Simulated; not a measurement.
Input:

Input:
```yaml
crystal:
  periodic: [false, false, false]
  atoms:
    - {symbol: Ge, position_ang: [-0.00564895, 0.00110658, 0.44929983]}
    - {symbol: F, position_ang: [0.70485134, 1.19282022, -0.79296222]}
    - {symbol: F, position_ang: [-0.68476618, -1.19675475, -0.80454829]}
basis:
  gaussian:
    orbitals: def2-TZVPD
hamiltonian:
  xc: {name: r2SCANh}
total_charge: -1
magnetization: {spin_polarized: true, initial_magnetization: 1}
output: {forces: true}
```

### Question
What final total energy does it print?

### Answer
-2276.77909 Eh (r2SCANh/def2-TZVPD). The basis has 134 functions.
